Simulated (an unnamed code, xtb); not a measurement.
One start, two levels: Cd(Et) (intended: SMILES C[CH2][Cd]), torsions set: Cd1-C2-C3-H6 = 0 deg.

```xyz
8

Cd    -1.4722     1.9773     0.7309
C      0.2563     0.6027    -0.3909
C      0.0131    -0.7712     0.2031
H      1.2505     0.9801    -0.1409
H      0.1053     0.6083    -1.4730
H     -0.8160    -0.7479     0.9181
H      0.9078    -1.1391     0.7171
H     -0.2446    -1.5104    -0.5643
```
Charge 0, spin multiplicity 2.

With GFN2-xTB as run in xtb 6.7.1 the first stationary point (minimum) lies 2.26 kcal/mol below the start; the intended bonds are there; point group Cs.

Q: What does PBE0-D3(BJ)/def2-TZVP with def2 ECPs, unrestricted (unnamed code) give from the same start?

A: The same connectivity: the first stationary point (minimum) lies 5.69 kcal/mol below the start; the intended bonds are there; point group Cs.
Bond lengths (Å): Cd1–C2 2.321, C2–C3 1.507, C2–H4 1.090, C2–H5 1.090, C3–H6 1.093, C3–H7 1.098, C3–H8 1.093; angles (°): Cd1–C2–C3 112.2, Cd1–C2–H4 102.4, Cd1–C2–H5 102.4, C3–C2–H4 114.2, C3–C2–H5 114.2, H4–C2–H5 110.2, C2–C3–H6 112.1, C2–C3–H7 111.2, C2–C3–H8 112.1, H6–C3–H7 106.8, H6–C3–H8 107.5, H7–C3–H8 106.8. Spin–orbit coupling is left out, which matters for heavy atoms. The multiplicity was held at 2; other spin states were not compared, and one may lie lower.
GFN2-xTB: This xTB method has no spin polarisation; the multiplicity only sets the occupations.
PBE0-D3(BJ): <S²> = 0.76. Bonds are judged by distance (1.2 times the sum of covalent radii, 1.32 for bridging hydrogen, 1.5 where pieces are held stiffly; atoms across a flat four-ring of two O, N, S or halogen bridges, and doubly bridged s-block atoms, are not joined).
